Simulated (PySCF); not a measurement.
**Radial density of At⁷⁰⁺ (astatine, charge +70)**

BP86, [Ne] 3s2 3p3, high-spin 4S determinant. All numbers are calculated (PySCF 2.14, the spin-free X2C one-electron Hamiltonian (Gaussian nucleus), in an uncontracted even-tempered set (17 s from 23 bohr⁻², ratio 2.5; 12 p from 30 bohr⁻², ratio 2.5; 4 d from 110 bohr⁻², ratio 2.7; 4 f from 170 bohr⁻², ratio 2.7)).

```
r (bohr)  4πr²ρ (e/bohr)  4πr²(ρα − ρβ)
  0.0189           99.63         5.5617
  0.0317           123.3         9.6709
  0.0534           134.4         3.5013
  0.0898           54.39         5.3644
   0.151           43.25        23.9936
   0.254           6.756         4.1800
   0.427         0.03433         0.0184
```

Densities and radii are taken from the X2C orbitals without a picture-change correction, which distorts them close to the nucleus.

Spin-orbit coupling, which splits the p, d and f shells strongly at this Z, is absent. Spin-orbit coupling is strong in this species (close to jj coupling), so the high-spin LS determinant is a model state, not a physical level.
